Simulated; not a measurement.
Reaction (formal exchange of groups at the Si–O bond): `C[O][Ga]([Br])[O][SiH3]` + `BN(C)[SiH3]` → `CN([SiH3])B[SiH3]` + `C[O][Ga]([OH])[Br]`

Isolated molecules relaxed with PBE0-D4/def2-TZVP; ΔE leaves out vibrations. CBS: MP2 limit from def2 TZ/QZ plus the TZ coupled-cluster correction, frozen cores. Functionals use def2-TZVPP. For Br, Ga outer-core shells are correlated without core-valence functions, which leaves a few kJ/mol of doubt a bond. Scalar relativity is left out up to krypton. One conformer a species, not always the lowest.

| level | ΔE (eV) |
| --- | --- |
| PBE0-D4 | 1.06 |
| B2PLYP | 1.30 |
| PBE | 0.97 |
| r2SCAN | 1.17 |
| PBE0 | 1.08 |
| SCS-MP2/def2-TZVPP | 1.36 |
| HF/def2-QZVPP | 1.62 |
| CCSD/CBS(def2) | 1.28 |

Problem. What does CCSD(T)/CBS give? (Best estimate.)

Solution. Computed: +1.23 eV. The listed levels differ from it by -0.17, 0.07, -0.26, -0.06, -0.15, 0.13, 0.39, 0.05 eV.

Largest T1 diagnostic among the species: 0.013.

From PBE to PBE0 (25 % exact exchange), in def2-TZVPP and without D4, ΔE moves by +0.11 eV. In def2-TZVPP, CCSD(T) changes the Hartree–Fock value by −0.36 eV (the triples alone add −0.05 eV) and MP2 changes it by −0.29 eV.

CCSD(T)/CBS has its own doubt, a few kJ/mol and more with outer-core shells, so smaller differences from it don't rank the levels.

Wall times of runs on species here (9 to 15 atoms): PBE0-D4/def2-TZVPP single point (4 runs), 1.6 to 11 s each on 2 to 4 threads, plus one NVIDIA H100 GPU for one of the runs; PBE0-D4/def2-TZVP vibrational analysis (2 runs), 3.8 to 9.2 min each on 2 threads, plus one NVIDIA H100 GPU for one of the runs. The processor was AMD EPYC 9R45 (where recorded). Some hosts and some GPUs were shared with other jobs. The program was a development build.
